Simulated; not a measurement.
These are the eigenvalues of the occupied orbitals of an atom or ion with whole-number occupations (eV). Calculated with a radial shooting solver on a logarithmic mesh with Libxc functionals: scalar-relativistic Kohn-Sham, BLYP, spin-polarised, spherical densities, finite nucleus; Fermi nuclear charge, rms radius of each element as measured or else 0.836 A^(1/3) + 0.57 fm.

1s up: -130793.0
1s down: -130792.7
2s up: -29010.90
2s down: -28987.40
2p up: -24789.28
2p down: -24768.77
3s up: -10875.77
3s down: -10845.34
3p up: -9683.914
3p down: -9654.590
3d up: -8803.712
3d down: -8767.207

Which element is it, and in what charge state? The configuration may be excited. Open shells, if any, are filled with parallel spins first.

Answer. Z = 95, americium, charge +71: Am71+ in [Ar] 3d6. The list shows which subshells hold electrons but not how many an open one holds; the 1s level, -4806.6 hartree, gives Z - s = 98.0 by -(Z - s)^2/2, which with screening and relativity narrows Z to a few neighbours, and the depths of the outer levels then fix element, charge and occupations together.

Cost: the run behind this took 0.18 s (wall time) on one thread (processor not recorded).
